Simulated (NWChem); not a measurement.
C2H10Al2O6; SMILES of its parts C[O][Al]([OH])[OH].C[O][Al]([OH])[OH]

```xyz
20

Al     0.0231    -1.3998     0.0943
Al    -0.0231     1.3998    -0.0943
O      1.1670    -0.0024    -0.2768
C      2.5728     0.0217    -0.1170
H      2.8862    -0.8143     0.5263
H      3.0703    -0.0621    -1.0955
H      2.8747     0.9668     0.3597
O      0.5710    -2.1104     1.5511
H      0.4903    -3.0520     1.7077
O     -0.4559    -2.4714    -1.1496
H     -0.7163    -2.2172    -2.0349
O     -1.1670     0.0024     0.2768
C     -2.5728    -0.0217     0.1170
H     -2.8862     0.8143    -0.5263
H     -2.8747    -0.9668    -0.3597
H     -3.0703     0.0621     1.0955
O      0.4559     2.4714     1.1496
H      0.7163     2.2172     2.0349
O     -0.5710     2.1104    -1.5511
H     -0.4903     3.0520    -1.7077
```
Atoms are numbered in this order, from 1.

All runs: NWChem. Structure relaxed at the PBE0/def2-SVP level. No frequency run checked for a minimum. B3LYP is NWChem's, with the RPA form of VWN correlation. Atomic charges in e: unrestrained fits to the electrostatic potential beside Mulliken populations; buried atoms are poorly determined by the fit.

Q: What does the run give for B3LYP/def2-SVP? Quantities: ESP Al1; Mulliken Al1; ESP Al2; Mulliken Al2; ESP O3; Mulliken O3; ESP C4; Mulliken C4; ESP O8; Mulliken O8; relative RMS misfit of the potential (%).

A: 
```yaml
ESP Al1: 1.12
Mulliken Al1: 0.86
ESP Al2: 1.12
Mulliken Al2: 0.86
ESP O3: -0.49
Mulliken O3: -0.62
ESP C4: 0.21
Mulliken C4: 0.22
ESP O8: -0.85
Mulliken O8: -0.45
relative RMS misfit of the potential (%): 23
```
